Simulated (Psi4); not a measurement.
AlBr$_{3}$, charge +1, doublet, at a GFN2-xTB geometry (such geometries of metal compounds can be far from the true shape) (a state made from the parent by changing its charge; the spin is typed, not shown lowest).

Input for Psi4:
```
memory 2 GB

molecule {
1 2
Al    0.00000000   -0.00000000    0.00000000
Br   -1.81562918   -1.35122235   -0.10545158
Br   -0.01559147    2.00311850   -1.05863327
Br    1.83122065   -0.65189615    1.16408485
}

set {
  basis def2-svp
  reference uks
}

energy('revpbe')
print_variables()
```

**Question.** What is the computed number of basis functions (Psi4 with REVPBE/def2-SVP)?

**Answer.** 114

**Question.** What is the computed total energy (REVPBE/def2-SVP)?

**Answer.** -7963.004847 Ha

**Question.** Predict the nuclear repulsion energy from REVPBE/def2-SVP.

**Answer.** 814.3659 Eh

**Question.** Give the <S^2> at the level REVPBE/def2-SVP.

**Answer.** 0.751

These values belong to the state on which the SCF converged, which isn't shown to be the lowest.
